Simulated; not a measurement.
Values are calculated unless marked as measured or tabulated.
Po V, 80 electrons, occupied as [Hg].

Code: a radial shooting solver on a logarithmic mesh with Libxc functionals. Model: non-relativistic Kohn-Sham, PBE, spin-polarised, spherical densities, point nucleus; relativity is left out, which matters for an element this heavy.

Energy parts (hartree):
part                       energy
total                 -20677.0933
kinetic                20672.5231
electron-nucleus      -49055.5327
Hartree                 8081.6686
exchange-correlation    -375.7523

Orbitals (lengths in bohr, moments of r in powers of bohr; <r^-3> diverges for s and p1/2; r(90%) holds 90 % of the orbital's charge):
| orbital | occ. | eigenvalue (hartree) | r(90%) | <r^2> | <r^-3> |
|---|---|---|---|---|---|
| 1s | 2 | -3054.481 | 0.0320 | 0.0004336 | - |
| 2s | 2 | -519.0156 | 0.116 | 0.006709 | - |
| 2p | 6 | -500.3649 | 0.103 | 0.004940 | 21150 |
| 3s | 2 | -126.3153 | 0.277 | 0.04108 | - |
| 3p | 6 | -117.3900 | 0.269 | 0.03767 | 4680 |
| 3d | 10 | -100.7288 | 0.242 | 0.02880 | 841.4 |
| 4s | 2 | -29.93894 | 0.589 | 0.1920 | - |
| 4p | 6 | -25.97806 | 0.599 | 0.1951 | 1144 |
| 4d | 10 | -18.64895 | 0.618 | 0.2002 | 184.7 |
| 4f | 14 | -8.66370 | 0.660 | 0.2092 | 43.55 |
| 5s | 2 | -6.48718 | 1.28 | 0.9085 | - |
| 5p | 6 | -5.11111 | 1.37 | 1.033 | 226.5 |
| 5d | 10 | -2.82814 | 1.69 | 1.488 | 26.73 |
| 6s | 2 | -1.76757 | 2.94 | 4.809 | - |

The highest occupied level is 6s at -48.098 eV. Summed over all electrons, <r^2> = 39.63 bohr^2, which gives a Langevin (diamagnetic) susceptibility term of -31.4 x 10^-6 cm^3/mol. Virial ratio -V/T = 2.00022. The electron density at the nucleus is 4.264e+05 e/bohr^3.

The run behind this took 0.41 s (wall time) on one thread (processor not recorded).
